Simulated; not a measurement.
# Molecular dynamics of Cl2H2OSn

The input (input.yaml):

```yaml
crystal:
  periodic: [false, false, false]
  atoms:
    - { symbol: Sn, position_ang: [-0.160381, 0.087039, -0.060966] }
    - { symbol: O, position_ang: [-0.469903, 0.206394, 1.872843] }
    - { symbol: H, position_ang: [-0.142301, -0.563053, 2.355321] }
    - { symbol: Cl, position_ang: [2.13049, -0.182268, -0.435342] }
    - { symbol: H, position_ang: [-0.774921, 1.484058, -0.798167] }
    - { symbol: Cl, position_ang: [-1.174484, -1.86037, -0.86099] }
basis:
  gaussian: { orbitals: def2-SVP }
hamiltonian:
  xc: pbe0
  dispersion: d4
md:
  timestep: 0.5
  n_steps: 100
  ensemble: nve
  temperature: 300.0
  initial_velocities: maxwell_boltzmann
  seed: 576868
  masses: [{ species: H, mass: 3.016 }]
```

Launched with:

```bash
$ dft run input.yaml --threads 2 --pin off --max-ram 3072MiB --backend cpu --events-out ev --progress --plain --runs-dir out
```

It starts from a relaxed structure.

Output, in part (one step line in 2, the closing report, with atoms numbered from 0):

```
md step     0: t =     0.00 fs  T =   300.0 K  F+E_penalty+E_count = -32939.21673154 eV  E_kin = 0.155112 eV  conserved = -32939.06161954 eV  (23 SCF iters)
md step     2: t =     1.00 fs  T =   297.8 K  F+E_penalty+E_count = -32939.21560958 eV  E_kin = 0.153993 eV  conserved = -32939.06161657 eV  (23 SCF iters)
md step     4: t =     2.00 fs  T =   291.6 K  F+E_penalty+E_count = -32939.21238336 eV  E_kin = 0.150773 eV  conserved = -32939.06161056 eV  (23 SCF iters)
md step     6: t =     3.00 fs  T =   282.0 K  F+E_penalty+E_count = -32939.20741935 eV  E_kin = 0.145816 eV  conserved = -32939.06160380 eV  (23 SCF iters)
md step     8: t =     4.00 fs  T =   269.9 K  F+E_penalty+E_count = -32939.20113866 eV  E_kin = 0.139541 eV  conserved = -32939.06159816 eV  (23 SCF iters)
md step    10: t =     5.00 fs  T =   255.9 K  F+E_penalty+E_count = -32939.19390784 eV  E_kin = 0.132314 eV  conserved = -32939.06159366 eV  (23 SCF iters)
md step    12: t =     6.00 fs  T =   240.7 K  F+E_penalty+E_count = -32939.18602808 eV  E_kin = 0.124439 eV  conserved = -32939.06158928 eV  (22 SCF iters)
md step    14: t =     7.00 fs  T =   224.8 K  F+E_penalty+E_count = -32939.17779416 eV  E_kin = 0.116210 eV  conserved = -32939.06158412 eV  (22 SCF iters)
md step    16: t =     8.00 fs  T =   208.8 K  F+E_penalty+E_count = -32939.16954341 eV  E_kin = 0.107965 eV  conserved = -32939.06157851 eV  (23 SCF iters)
md step    18: t =     9.00 fs  T =   193.5 K  F+E_penalty+E_count = -32939.16163398 eV  E_kin = 0.100060 eV  conserved = -32939.06157389 eV  (22 SCF iters)
md step    20: t =    10.00 fs  T =   179.5 K  F+E_penalty+E_count = -32939.15435763 eV  E_kin = 0.092786 eV  conserved = -32939.06157181 eV  (26 SCF iters)
md step    22: t =    11.00 fs  T =   166.9 K  F+E_penalty+E_count = -32939.14784773 eV  E_kin = 0.086275 eV  conserved = -32939.06157275 eV  (22 SCF iters)
md step    24: t =    12.00 fs  T =   155.6 K  F+E_penalty+E_count = -32939.14205075 eV  E_kin = 0.080475 eV  conserved = -32939.06157564 eV  (23 SCF iters)
md step    26: t =    13.00 fs  T =   145.5 K  F+E_penalty+E_count = -32939.13679184 eV  E_kin = 0.075213 eV  conserved = -32939.06157843 eV  (22 SCF iters)
md step    28: t =    14.00 fs  T =   136.0 K  F+E_penalty+E_count = -32939.13190572 eV  E_kin = 0.070327 eV  conserved = -32939.06157902 eV  (22 SCF iters)
md step    30: t =    15.00 fs  T =   127.2 K  F+E_penalty+E_count = -32939.12736120 eV  E_kin = 0.065784 eV  conserved = -32939.06157671 eV  (22 SCF iters)
md step    32: t =    16.00 fs  T =   119.4 K  F+E_penalty+E_count = -32939.12330343 eV  E_kin = 0.061731 eV  conserved = -32939.06157257 eV  (22 SCF iters)
md step    34: t =    17.00 fs  T =   113.0 K  F+E_penalty+E_count = -32939.11998917 eV  E_kin = 0.058421 eV  conserved = -32939.06156864 eV  (22 SCF iters)
md step    36: t =    18.00 fs  T =   108.5 K  F+E_penalty+E_count = -32939.11766360 eV  E_kin = 0.056097 eV  conserved = -32939.06156652 eV  (22 SCF iters)
md step    38: t =    19.00 fs  T =   106.2 K  F+E_penalty+E_count = -32939.11646798 eV  E_kin = 0.054902 eV  conserved = -32939.06156623 eV  (21 SCF iters)
md step    40: t =    20.00 fs  T =   106.1 K  F+E_penalty+E_count = -32939.11643598 eV  E_kin = 0.054869 eV  conserved = -32939.06156668 eV  (22 SCF iters)
md step    42: t =    21.00 fs  T =   108.3 K  F+E_penalty+E_count = -32939.11755677 eV  E_kin = 0.055990 eV  conserved = -32939.06156709 eV  (22 SCF iters)
md step    44: t =    22.00 fs  T =   112.7 K  F+E_penalty+E_count = -32939.11982730 eV  E_kin = 0.058260 eV  conserved = -32939.06156747 eV  (25 SCF iters)
md step    46: t =    23.00 fs  T =   119.3 K  F+E_penalty+E_count = -32939.12323413 eV  E_kin = 0.061665 eV  conserved = -32939.06156916 eV  (22 SCF iters)
md step    48: t =    24.00 fs  T =   127.8 K  F+E_penalty+E_count = -32939.12766849 eV  E_kin = 0.066095 eV  conserved = -32939.06157380 eV  (22 SCF iters)
md step    50: t =    25.00 fs  T =   137.8 K  F+E_penalty+E_count = -32939.13283830 eV  E_kin = 0.071257 eV  conserved = -32939.06158168 eV  (22 SCF iters)
md step    52: t =    26.00 fs  T =   148.3 K  F+E_penalty+E_count = -32939.13825157 eV  E_kin = 0.076661 eV  conserved = -32939.06159100 eV  (22 SCF iters)
md step    54: t =    27.00 fs  T =   158.0 K  F+E_penalty+E_count = -32939.14330600 eV  E_kin = 0.081707 eV  conserved = -32939.06159934 eV  (22 SCF iters)
md step    56: t =    28.00 fs  T =   166.0 K  F+E_penalty+E_count = -32939.14745372 eV  E_kin = 0.085850 eV  conserved = -32939.06160400 eV  (22 SCF iters)
md step    58: t =    29.00 fs  T =   171.7 K  F+E_penalty+E_count = -32939.15036456 eV  E_kin = 0.088761 eV  conserved = -32939.06160398 eV  (22 SCF iters)
md step    60: t =    30.00 fs  T =   174.8 K  F+E_penalty+E_count = -32939.15199835 eV  E_kin = 0.090398 eV  conserved = -32939.06160021 eV  (22 SCF iters)
md step    62: t =    31.00 fs  T =   175.9 K  F+E_penalty+E_count = -32939.15254878 eV  E_kin = 0.090954 eV  conserved = -32939.06159522 eV  (24 SCF iters)
md step    64: t =    32.00 fs  T =   175.4 K  F+E_penalty+E_count = -32939.15230103 eV  E_kin = 0.090710 eV  conserved = -32939.06159114 eV  (24 SCF iters)
md step    66: t =    33.00 fs  T =   173.9 K  F+E_penalty+E_count = -32939.15150387 eV  E_kin = 0.089915 eV  conserved = -32939.06158850 eV  (24 SCF iters)
md step    68: t =    34.00 fs  T =   171.6 K  F+E_penalty+E_count = -32939.15033368 eV  E_kin = 0.088747 eV  conserved = -32939.06158636 eV  (24 SCF iters)
md step    70: t =    35.00 fs  T =   169.0 K  F+E_penalty+E_count = -32939.14894417 eV  E_kin = 0.087361 eV  conserved = -32939.06158360 eV  (24 SCF iters)
md step    72: t =    36.00 fs  T =   166.2 K  F+E_penalty+E_count = -32939.14752310 eV  E_kin = 0.085943 eV  conserved = -32939.06158037 eV  (25 SCF iters)
md step    74: t =    37.00 fs  T =   163.8 K  F+E_penalty+E_count = -32939.14627986 eV  E_kin = 0.084702 eV  conserved = -32939.06157807 eV  (24 SCF iters)
md step    76: t =    38.00 fs  T =   162.0 K  F+E_penalty+E_count = -32939.14535617 eV  E_kin = 0.083778 eV  conserved = -32939.06157843 eV  (24 SCF iters)
md step    78: t =    39.00 fs  T =   160.8 K  F+E_penalty+E_count = -32939.14472162 eV  E_kin = 0.083139 eV  conserved = -32939.06158220 eV  (24 SCF iters)
md step    80: t =    40.00 fs  T =   159.7 K  F+E_penalty+E_count = -32939.14413558 eV  E_kin = 0.082547 eV  conserved = -32939.06158822 eV  (24 SCF iters)
md step    82: t =    41.00 fs  T =   157.9 K  F+E_penalty+E_count = -32939.14321956 eV  E_kin = 0.081626 eV  conserved = -32939.06159400 eV  (24 SCF iters)
md step    84: t =    42.00 fs  T =   154.8 K  F+E_penalty+E_count = -32939.14161287 eV  E_kin = 0.080016 eV  conserved = -32939.06159699 eV  (24 SCF iters)
md step    86: t =    43.00 fs  T =   150.0 K  F+E_penalty+E_count = -32939.13912764 eV  E_kin = 0.077531 eV  conserved = -32939.06159617 eV  (24 SCF iters)
md step    88: t =    44.00 fs  T =   143.5 K  F+E_penalty+E_count = -32939.13581133 eV  E_kin = 0.074219 eV  conserved = -32939.06159255 eV  (24 SCF iters)
md step    90: t =    45.00 fs  T =   136.0 K  F+E_penalty+E_count = -32939.13188509 eV  E_kin = 0.070297 eV  conserved = -32939.06158832 eV  (27 SCF iters)
md step    92: t =    46.00 fs  T =   127.7 K  F+E_penalty+E_count = -32939.12761441 eV  E_kin = 0.066029 eV  conserved = -32939.06158498 eV  (24 SCF iters)
md step    94: t =    47.00 fs  T =   119.2 K  F+E_penalty+E_count = -32939.12321683 eV  E_kin = 0.061634 eV  conserved = -32939.06158237 eV  (24 SCF iters)
md step    96: t =    48.00 fs  T =   110.8 K  F+E_penalty+E_count = -32939.11886701 eV  E_kin = 0.057288 eV  conserved = -32939.06157931 eV  (24 SCF iters)
md step    98: t =    49.00 fs  T =   102.9 K  F+E_penalty+E_count = -32939.11476509 eV  E_kin = 0.053190 eV  conserved = -32939.06157520 eV  (24 SCF iters)
md step   100: t =    50.00 fs  T =    95.9 K  F+E_penalty+E_count = -32939.11117509 eV  E_kin = 0.049604 eV  conserved = -32939.06157076 eV  (27 SCF iters)
Total energy: -32939.11120207 eV, -1210.4900097446 hartree
Atom 0 at    -0.135688     0.064782    -0.023248 Å, force    -0.501946    -0.768155    -0.068135 eV/Å
Atom 1 at    -0.535905     0.318051     1.878081 Å, force    -0.022973     0.096663     0.091861 eV/Å
Atom 2 at    -0.469169    -0.368394     2.554256 Å, force     0.132918    -0.114282    -0.367614 eV/Å
Atom 3 at     2.121057    -0.156988    -0.508926 Å, force     0.276065    -0.105526     0.117278 eV/Å
Atom 4 at    -0.714623     1.423422    -0.796031 Å, force    -0.194255     0.402657    -0.161609 eV/Å
Atom 5 at    -1.195273    -1.872911    -0.933180 Å, force     0.310190     0.488643     0.388219 eV/Å
Dipole moment:    -0.094035     0.153851     0.218400 e Å
```

The run went to its last step. The conserved energy stayed within 0.0091 meV per atom of its start (net change 0.0082 meV per atom), so the integration is sound. A run of 0.05 ps of so small a system gives no equilibrium averages.

The same pairs are bonded in the first frame and the last. Pairs count as bonded within 1.25 times the sum of covalent radii (0.12 Å more for H–H).

Last frame:

```xyz
6
Properties=species:S:1:pos:R:3
Sn -0.136 0.065 -0.023
O -0.536 0.318 1.878
H -0.469 -0.368 2.554
Cl 2.121 -0.157 -0.509
H -0.715 1.423 -0.796
Cl -1.195 -1.873 -0.933
```

The run took 3.9 min on 2 threads of Arm Neoverse V1, with other jobs on the host, peak memory 0.19 GiB.
